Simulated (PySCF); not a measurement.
C2H7BCl2O (SMILES COC.ClBCl), singlet, geometry from GFN2-xTB. Base run: HF/6-31G (PySCF).

Input for PySCF:
```python
from pyscf import gto, scf, solvent

mol = gto.M(
    atom='''
B    -0.35312927    0.17056946    0.66519594
H    -0.96352589   -0.23352411    1.59116942
Cl    0.95636370    1.32317402    1.12767853
Cl   -1.42130940    0.79026756   -0.67948679
C     1.25768868   -0.80448424   -1.07851363
O     0.42578588   -1.11486999    0.04386230
C    -0.45272630   -2.20141183   -0.24424866
H     0.65155146   -0.50770867   -1.93754606
H     1.90022948    0.02261953   -0.78029862
H     1.86073891   -1.68055737   -1.31812451
H     0.14099387   -3.05574433   -0.57149466
H    -1.17412025   -1.92158249   -1.01614148
H    -0.98220553   -2.45052042    0.67287216
''',
    basis='6-31g',
    verbose=4,
)

mf = scf.RHF(mol)
mf.kernel()
mf.analyze()
```

Variants of this job, named by their change:

```json
[
 {"change": "base", "ΔE vs base (kcal/mol)": "0.000", "dipole (D)": "6.90", "HOMO-LUMO gap (eV)": "16.63"},
 {"change": "model = C-PCM; solvent = dichloromethane", "ΔE vs base (kcal/mol)": "?", "dipole (D)": "?", "HOMO-LUMO gap (eV)": "?"},
 {"change": "model = IEF-PCM; solvent = dichloromethane", "ΔE vs base (kcal/mol)": "-9.64", "dipole (D)": "7.90", "HOMO-LUMO gap (eV)": "17.57"},
 {"change": "model = ddCOSMO; solvent = dichloromethane", "ΔE vs base (kcal/mol)": "?", "dipole (D)": "?", "HOMO-LUMO gap (eV)": "?"},
 {"change": "model = IEF-PCM; solvent = dichloromethane; vdw_scale = 1.0", "ΔE vs base (kcal/mol)": "-14.66", "dipole (D)": "8.13", "HOMO-LUMO gap (eV)": "17.79"},
 {"change": "model = COSMO; solvent = dichloromethane", "ΔE vs base (kcal/mol)": "-9.42", "dipole (D)": "7.88", "HOMO-LUMO gap (eV)": "17.55"},
 {"change": "model = IEF-PCM; solvent = 2-propanol", "ΔE vs base (kcal/mol)": "-10.59", "dipole (D)": "8.00", "HOMO-LUMO gap (eV)": "17.63"},
 {"change": "model = SS(V)PE; solvent = dichloromethane", "ΔE vs base (kcal/mol)": "-9.45", "dipole (D)": "7.88", "HOMO-LUMO gap (eV)": "17.56"},
 {"change": "model = IEF-PCM; solvent = tetrahydrofuran", "ΔE vs base (kcal/mol)": "-9.30", "dipole (D)": "7.87", "HOMO-LUMO gap (eV)": "17.55"},
 {"change": "model = IEF-PCM; solvent = dichloromethane; lebedev_order = 11", "ΔE vs base (kcal/mol)": "-9.41", "dipole (D)": "7.88", "HOMO-LUMO gap (eV)": "17.55"},
 {"change": "model = IEF-PCM; solvent = dichloromethane; r_probe = 0.5", "ΔE vs base (kcal/mol)": "?", "dipole (D)": "?", "HOMO-LUMO gap (eV)": "?"},
 {"change": "model = IEF-PCM; solvent = dichloromethane; vdw_scale = 1.1", "ΔE vs base (kcal/mol)": "-11.74", "dipole (D)": "8.02", "HOMO-LUMO gap (eV)": "17.68"}
]
```

Q: Some entries are withheld; supply them.

A: 
- model = C-PCM; solvent = dichloromethane, ΔE vs base (kcal/mol): -10.01
- model = C-PCM; solvent = dichloromethane, dipole (D): 7.94
- model = C-PCM; solvent = dichloromethane, HOMO-LUMO gap (eV): 17.59
- model = ddCOSMO; solvent = dichloromethane, ΔE vs base (kcal/mol): -8.21
- model = ddCOSMO; solvent = dichloromethane, dipole (D): 7.81
- model = ddCOSMO; solvent = dichloromethane, HOMO-LUMO gap (eV): 17.50
- model = IEF-PCM; solvent = dichloromethane; r_probe = 0.5, ΔE vs base (kcal/mol): -5.54
- model = IEF-PCM; solvent = dichloromethane; r_probe = 0.5, dipole (D): 7.56
- model = IEF-PCM; solvent = dichloromethane; r_probe = 0.5, HOMO-LUMO gap (eV): 17.28

The base is the gas phase, so ΔE is the electrostatic part of solvation at a fixed geometry, without cavity and dispersion terms.
